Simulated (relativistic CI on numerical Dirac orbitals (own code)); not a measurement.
Slater and spin-orbit integrals, Mc⁹⁶⁺

These numbers are calculated, not measured: Dirac-Coulomb-Breit CI, separate exchange-only KLI orbitals for each configuration, a model potential for QED, unscaled Slater integrals (own radial code, finite nucleus).

Slater integrals F^k, G^k are unscaled and averaged over j, outside the closed core [Ne]; ζ comes from projecting the Hamiltonian with its Breit term on Σ l·s of the shell.

- 3s²3p⁶3d: ζ(3d) = 1.9028e+06 cm⁻¹; <r>(3d) = 0.09692, <r^2>(3d) = 0.01087 (bohr units).
- 3s²3p⁵3d²: ζ(3p) = 1.828e+07, F^2(3d,3d) = 1.052e+06, F^4(3d,3d) = 679600, F^2(3p,3d) = 922110, G^1(3p,3d) = 981980, G^3(3p,3d) = 650270, ζ(3d) = 1.8958e+06 cm⁻¹; <r>(3p) = 0.1037, <r^2>(3p) = 0.01271, <r>(3d) = 0.09695, <r^2>(3d) = 0.01088 (bohr units).
- 3s3p⁶3d²: F^2(3d,3d) = 1.052e+06, F^4(3d,3d) = 679600, G^2(3s,3d) = 855020, ζ(3d) = 1.9029e+06 cm⁻¹; <r>(3s) = 0.09759, <r^2>(3s) = 0.01107, <r>(3d) = 0.09695, <r^2>(3d) = 0.01088 (bohr units).

Q: Give the Racah parameters of the d shell in 3s²3p⁵3d².

A: B = F²/49 − 5F⁴/441 = 13764 cm⁻¹ and C = 35F⁴/441 = 53936 cm⁻¹.

Averages of the first 10 configurations, taken without configuration mixing, which lowers the lowest level and can move excited configurations by several eV; other configurations of the list can lie among them:

```csv
Configuration,Parity,States,Average energy above the lowest level (eV)
3s²3p⁶3d,even,10,355.9
3s²3p⁵3d²,odd,270,2326.4
3s3p⁶3d²,even,90,5024.0
3s²3p⁶4s,even,2,5441.2
3s²3p⁶4p,odd,6,6489.9
3s²3p⁶4d,even,10,7286.9
3s²3p⁵3d4s,odd,120,7396.9
3s²3p⁶4f,odd,14,7609.0
3s²3p⁵3d4p,even,360,8446.3
3p⁶3d³,even,120,9713.8
```

Cost: the calculation behind this needed 0.87 s on one thread of Arm Neoverse N1. The host was shared, so the time is rough.
